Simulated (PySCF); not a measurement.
Radial density of Ra (radium, neutral)

UHF, [Rn] 7s1 7p1, 7s spin antiparallel (an excited configuration). All numbers are calculated (PySCF 2.14, scalar relativity by spin-free X2C-1e, in aug-cc-pVTZ-X2C (10s9p7d4f, 100 functions)).

| r (bohr) | 4πr²ρ (e/bohr) | 4πr²(ρα − ρβ) |
| --- | --- | --- |
| 0.0181 | 109.6 | 0.0012 |
| 0.0305 | 143.4 | -0.0004 |
| 0.0513 | 165.7 | -0.0014 |
| 0.0863 | 135.1 | -0.0008 |
| 0.145 | 153.0 | -0.0010 |
| 0.244 | 98.43 | -0.0055 |
| 0.410 | 86.22 | -0.0012 |
| 0.690 | 34.29 | -0.0004 |
| 1.16 | 14.75 | -0.0386 |
| 1.95 | 5.747 | 0.0334 |
| 3.29 | 0.9949 | -0.2153 |
| 5.53 | 0.3491 | -0.0320 |
| 9.30 | 0.1042 | 0.0848 |
| 15.6 | 0.005100 | 0.0050 |

Densities and radii are taken from the X2C orbitals without a picture-change correction, which distorts them close to the nucleus.

Spin-orbit coupling, absent here, splits the open shell strongly. With the s spin flipped the determinant is a mixture of two multiplicities, not a spectroscopic state.
